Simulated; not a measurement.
C$_{2}$H$_{3}$AlFNO, SMILES `[CH3][Al]([F])[N]=C=O`. Total charge 0; spin multiplicity 1.

```csv
atom,x (Å),y (Å),z (Å)
C1,-1.4647,-0.8582,0.1963
Al2,0.1605,-0.3070,-0.6767
F3,0.6044,-0.9072,-2.1430
N4,1.2632,0.8670,0.0392
C5,2.0358,1.6600,0.4899
O6,2.7841,2.4337,0.9359
H7,-1.2468,-1.3062,1.1701
H8,-2.1131,0.0024,0.3843
H9,-2.0235,-1.5847,-0.3962
```

Problem. List the harmonic frequencies (cm⁻¹, unscaled) at PBE0-D4/def2-TZVP. (Estimate.)

Solution. The program gave: 18, 36, 69, 173, 234, 241, 502, 645, 657, 672, 674, 733, 875, 1230, 1440, 1443, 1507, 2402, 3049, 3124, 3148.

Problem. Is this a minimum?

Solution. Yes, all 21 modes are real.

Problem. Give the ideal-gas thermochemistry at 298.15 K and 1 bar (rigid rotor, harmonic oscillator; point group Cs, symmetry number 1).

Solution. Zero-point energy 136.8 kJ/mol; H(298) − E = 160.1 kJ/mol; entropy 388.5 J/(mol·K), of which translation 166.7, rotation 116.9, vibration 105.0; G(298) − E = 44.3 kJ/mol. Modes under 100 cm⁻¹ are hindered rotations or soft bends, so the harmonic entropy is rough.

Problem. Rotational constants (cm⁻¹)?

Solution. 0.1943, 0.0468, 0.03798.

Wall-clock times of runs on this molecule (9 atoms): PBE0-D4/def2-TZVP relaxation, 17 s; PBE0-D4/def2-TZVP vibrational analysis, 68 s. They ran on 4 threads of Intel Xeon Platinum 8581C. The hosts were shared, and the program was a development build.
